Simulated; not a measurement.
Computed with an electronic-structure code on PBE0-D4/def2-TZVP structures; ΔE is electronic, products minus reactants. CBS: MP2 limit from def2 TZ/QZ plus the TZ coupled-cluster correction, frozen cores. This one scheme is used for every species. Functionals use def2-TZVPP. Each species was taken in one conformer, which may not be the lowest.

`NCO[SiH](O)F` + H₂ → `CO[SiH](O)F` + NH₃  (hydrogenolysis of a C–N bond)

`NCO[SiH](O)F`:

Cartesian coordinates in Å:
```
N -0.890 1.968 0.899
C -0.675 0.583 0.699
O 0.371 0.315 -0.244
Si 0.578 -1.072 -1.059
O 0.961 -2.344 -0.118
F 1.761 -0.767 -2.075
H -1.168 2.427 0.042
H -0.058 2.423 1.249
H -0.403 0.122 1.652
H -1.606 0.127 0.346
H -0.626 -1.474 -1.804
H 1.756 -2.308 0.415
```

H₂:

Cartesian coordinates in Å:
```
H 0.020 0.095 -0.360
H -0.020 -0.095 0.360
```

`CO[SiH](O)F`:

Cartesian coordinates in Å:
```
C -1.323 0.729 0.591
O -0.207 -0.136 0.634
Si 0.729 -0.531 -0.631
O 2.026 -1.336 -0.092
F 1.148 0.818 -1.371
H -2.125 0.311 -0.026
H -1.048 1.712 0.197
H -1.697 0.850 1.609
H 0.055 -1.373 -1.632
H 2.441 -1.045 0.722
```

NH₃:

```xyz
4

N    -0.157   -0.198    0.126
H     0.696   -0.010    0.639
H     0.115   -0.472   -0.810
H    -0.654    0.680    0.045
```

| species | ωB97M-V energy (Eh) |
| --- | --- |
| `NCO[SiH](O)F` | -636.45762 |
| H₂ | -1.16132 |
| `CO[SiH](O)F` | -581.09106 |
| NH₃ | -56.55141 |

(1) Work out ΔE.

Largest T1 diagnostic among the species: 0.011.

Results:

(1) ΔE = (-581.09106) + (-56.55141) − (-636.45762) − (-1.16132) = -0.02353 Eh = -14.8 kcal/mol. CCSD(T)/CBS gives -15.5 kcal/mol.

The D4 term adds +1.5 kcal/mol with B3LYP and +0.8 kcal/mol with PBE0; it sums over pairs of atoms, weighted by their polarisabilities, and B3LYP, whose exchange is more repulsive, gets the larger term. From PBE to PBE0 (25 % exact exchange), in def2-TZVPP and without D4, ΔE moves by −1.0 kcal/mol. In def2-TZVPP, CCSD(T) changes the Hartree–Fock value by +3.3 kcal/mol (the triples alone add +1.0 kcal/mol) and MP2 changes it by +3.7 kcal/mol.

B3LYP here is the variant with VWN-RPA as its local correlation; programs differ in this.

Wall-clock times of runs on species here (2 to 12 atoms): B97M-V/def2-TZVPP single point (3 runs), 0.15 to 8 s each; PBE0-D4/def2-TZVPP single point (4 runs), 0.05 to 4.1 s each; wB97M-V/def2-TZVPP single point (4 runs), 0.15 to 15 s each; PBE0-D4/def2-TZVP vibrational analysis (3 runs), 0.15 s to 1.8 min each; PBE0-D4/def2-TZVP relaxation (4 runs), 0.15 to 87 s each; CCSD(T)/def2-TZVPP single point (4 runs), 0.1 s to 7.4 min each. They ran on 2 to 4 threads of AMD EPYC 7R13 or Arm Neoverse V1 (where recorded). Some hosts were shared, so the times are rough. The program was a development build.
